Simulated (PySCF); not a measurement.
These compounds are isomers of formula C₈H₁₁P.

A. `c1cccc(C(C)C)p1`
B. `C1=CP(C)C=CC1C=C`
C. `CP(C)c1ccccc1`

Spectrum 1. ¹H NMR (300 MHz, computed): δ 6.67 (m, 2H), 6.44 (m, 2H), 5.71 (m, 1H), 5.21 (m, 1H), 4.97 (m, 1H), 3.65 (m, 1H), 1.25 (m, 3H). ¹³C{¹H} NMR (computed): δ 142.8 (CH), 140.1 (CH), 138.9 (CH), 117.7 (CH2), 51.1 (CH), 14.8 (CH3).

Spectrum 2. ¹H NMR (300 MHz, computed): δ 7.60 (m, 2H), 7.53 (m, 2H), 7.47 (m, 1H), 1.30 (m, 6H). ¹³C{¹H} NMR (computed): δ 153.3 (C), 134.4 (CH), 133.6 (CH), 131.9 (CH), 18.5 (CH3).

Spectrum 3. ¹H NMR (300 MHz, computed): δ 9.24 (m, 1H), 8.01 (m, 1H), 7.94 (m, 1H), 7.68 (m, 1H), 2.83 (m, 1H), 1.58 (d, 6H). ¹³C{¹H} NMR (computed): δ 197.1 (C), 165.5 (CH), 137.6 (CH), 136.2 (CH), 134.4 (CH), 45.9 (CH), 32.6 (CH3).

PySCF calculation with geometry from GFN2-xTB and NMR shieldings at PBE0/pcSseg-1/GIAO; non-relativistic Hamiltonian, in vacuum, equivalent nuclei averaged, single conformer.

Scale: ¹H and ¹³C vs TMS (reference shieldings calculated alike). Splittings of carbon signals by F and P are missing where no couplings were computed. Where no couplings were computed, multiplicities follow the n + 1 count of equivalent neighbours, and m marks all less simple cases (inequivalent or close neighbours, rings, F or P nearby). Shifts are as computed. Against solution values, carbons near 30 ppm lie about +3 ppm off and those near 130 ppm about +5 ppm. Of 1211 compounds with measured shifts, 218 miss one by over three times the rms of a fit or turn the order of signals round; such compounds aren't used in these exercises.

Question: Match each spectrum to its structure.

Answer: 1–B, 2–C, 3–A.

- Spectrum 1 (B): 6 ¹³C signals; δC 142.8 is an alkene CH; δC 140.1 is an alkene CH.
- Spectrum 2 (C): 5 ¹³C signals; δC 134.4 is an aromatic CH; δC 133.6 is an aromatic CH.
- Spectrum 3 (A): 7 ¹³C signals; δC 137.6 is an aromatic CH; δC 136.2 is an aromatic CH.

Timing: 3 timed runs behind this (PBE0/pcSseg-1 NMR shielding; inputs of 20 atoms) needed 40 to 51 s of wall time each, on one thread of Arm Neoverse V1 or Intel Xeon Platinum 8375C (where recorded). Some hosts were shared, so the times are rough.
